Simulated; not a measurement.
Values are calculated unless marked as measured or tabulated.
Numerical settings for the curium ion Cm2+, [Rn] 5f8. Code: a radial shooting solver on a logarithmic mesh with Libxc functionals. Model: non-relativistic Kohn-Sham, PBEsol, spin-polarised, spherical densities, point nucleus; open shells are filled with parallel spins first (spin-orbit coupling, left out, can overturn this in heavy ions); relativity is left out, which matters for an element this heavy. The defaults (mesh step 0.008 in ln r, mesh end at 40 bohr or more with all orbitals vanishing there, Anderson mixing 0.5 over 9 steps, residual threshold near 1e-9 with the energy settled to 1e-9 hartree or 1e-11 of itself, here a cap of 68 iterations) give E = -28391.415 hartree and 5f at -20.617 eV in 15 iterations. Run on one thread of a shared host, so times are rough (Intel(R) Xeon(R) 6975P-C): 0.21 s of CPU time, 0.21 s wall, 15 iterations on 2587 mesh points. Changes against that run (0 stands for a change within the tolerance of the run):

setting                     iterations         converged  E (mhartree)  e(5f) (meV)  CPU (s)
mesh step in ln r 0.02              15               yes      +0.00337            0      0.1
mesh step in ln r 0.12               4                no      diverged            -     0.01
mesh step in ln r 0.2                4                no      diverged            -     0.01
mesh end (bohr) 2                   13  level above zero     +1.49e+04    +5.06e+04     0.15
mesh end (bohr) 8                   15               yes      +0.00303       +0.238      0.2
residual threshold 0.1               8               yes             0          -15     0.14
residual threshold 0.01              8               yes             0          -15     0.14
mixing 1.5                          15               yes             0            0     0.22
linear mixing, mixing 0.2           68                no             0     -0.00297     0.72
linear mixing, mixing 0.05          68                no        +0.128         -388     0.87
mixing history 2                    22               yes             0            0     0.27
iteration cap 2                      2                no     +1.23e+03    -2.58e+04     0.05

Settled on a wrong energy, with an occupied level pushed above zero by the early mesh end: mesh end (bohr) 2 (+14.9 hartree). Apart from these: no run marked as converged misses the energy by more than 1 mhartree. A mesh that ends early acts as a hard wall.
